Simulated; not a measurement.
Polarisabilities and homonuclear dispersion coefficients (atomic units). Calculated with a radial shooting solver on a logarithmic mesh with Libxc functionals: scalar-relativistic Kohn-Sham, exchange-only LDA, spin-polarised, spherical densities, finite nucleus; open shells are filled with parallel spins first (spin-orbit coupling, left out, can overturn this in heavy ions); Fermi nuclear charge, rms radius of each element as measured or else 0.836 A^(1/3) + 0.57 fm. Response by self-consistent Sternheimer equations with the Hartree and adiabatic exchange-only LDA kernel, the relativistic mass of each level held fixed and spin-orbit coupling left out. For heavy and open-shell atoms this level of theory can miss by tens of per cent. "Uncoupled" leaves out the induced potential. Quadrupole and octupole values are given only where no p, d or f shell is open.

species      configuration  alpha1 (bohr^3)  alpha1, uncoupled     C6  recommended alpha1
Sm            [Xe] 4f6 6s2            195.5              390.3   3196          192 +/- 20
Bk            [Rn] 5f9 7s2            140.1              283.4   2096          125 +/- 25
Cr+               [Ar] 3d5            16.72              20.97  64.42                   -
W+       [Xe] 4f14 5d4 6s1            35.18              60.57  305.0                   -

Recommended values: Schwerdtfeger and Nagle, table of static dipole polarisabilities (2023 update), measured or computed.

Time and hardware: 4 timed runs behind this took 0.54 to 4.5 s of wall time each, on one thread (processor not recorded).
